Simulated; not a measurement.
A nudged elastic band was laid between two geometries of BrGaH₄O₃ (9 atoms, charge 0, multiplicity 1).

Level of theory: RKS BHLYP-D4/def2-SVP.

| Quantity | Value |
| --- | --- |
| movable images | 7 |
| climbing image | yes |
| spring | 5.0 eV/Å² |
| optimiser | quadratic models (default) |
| start path | through a guess of the saddle point |
| force threshold | 0.05 eV/Å |
| iteration limit | 60 |
| end points | relaxed |

Image 0:

```xyz
9
Properties=species:S:1:pos:R:3
Ga -0.165 -0.167 -0.476
Br 1.076 -2.011 -1.129
O -0.301 1.204 -1.589
O -1.472 -0.386 0.727
H 1.675 -0.272 1.365
O 0.983 0.361 1.162
H 0.267 1.192 -2.354
H -2.365 -0.204 0.451
H 0.302 0.284 1.842
```

Image 8:

```xyz
9
Properties=species:S:1:pos:R:3
Ga -0.493 0.383 -0.015
Br 1.767 -2.023 -0.603
O -0.443 0.997 -1.660
O -1.972 -0.221 0.720
H 1.780 -0.943 0.356
O 0.930 0.501 1.065
H 0.419 1.218 -2.003
H -2.727 -0.309 0.144
H 0.739 0.397 1.996
```

(1) What changes between the two ends?

(2) Give the energies along the band, and the barrier.

(3) What is the geometry of the highest image?

(4) What are the harmonic wavenumbers there?

The band took 10 iterations and roughly 20 core-minutes.

## Answers

(1) Bonds broken: Ga1–Br2, H5–O6. Bonds formed: Br2–H5. BrGaH4O3 becomes BrH + GaH3O3.

(2) The run converged. The highest image is number 7 of 0 to 8, 33.5 kcal/mol above the first end and 0.4 kcal/mol above the last; the last end lies 33.1 kcal/mol above the first. A vibrational analysis at the climbing image gives one clearly imaginary mode, 198i cm⁻¹: a first-order saddle point. The orbitals stay closed-shell, which can raise the energy where a bond breaks towards radicals; this wasn't checked here.

```tsv
image	path coordinate (Å)	energy (kcal/mol)	Ga1–Br2 (Å)	H5–O6 (Å)	Br2–H5 (Å)
0	0.00	0.0	2.32	0.96	3.10
1	0.29	0.3	2.32	0.96	2.94
2	0.58	1.0	2.33	0.96	2.76
3	0.87	2.5	2.35	0.97	2.52
4	1.16	5.9	2.41	0.98	2.23
5	1.45	14.8	2.58	1.03	1.96
6	1.74	29.0	2.76	1.23	1.71
7	2.03	33.5	2.91	1.55	1.51
8	2.56	33.1	3.35	1.82	1.44
```

(3) 
```xyz
9
Properties=species:S:1:pos:R:3
Ga -0.396 0.264 -0.098
Br 1.440 -1.944 -0.548
O -0.410 1.074 -1.659
O -1.854 -0.329 0.689
H 1.605 -0.857 0.482
O 1.012 0.458 1.050
H 0.438 1.287 -2.040
H -2.629 -0.423 0.141
H 0.794 0.471 1.982
```

(4) 198i, 65, 97, 177, 177, 221, 279, 312, 363, 609, 671, 739, 752, 779, 812, 835, 921, 1744, 3991, 4035, 4037 cm⁻¹.

The run took 5.3 min on 4 threads of Arm Neoverse N1 (shared host), peak memory 0.37 GiB.
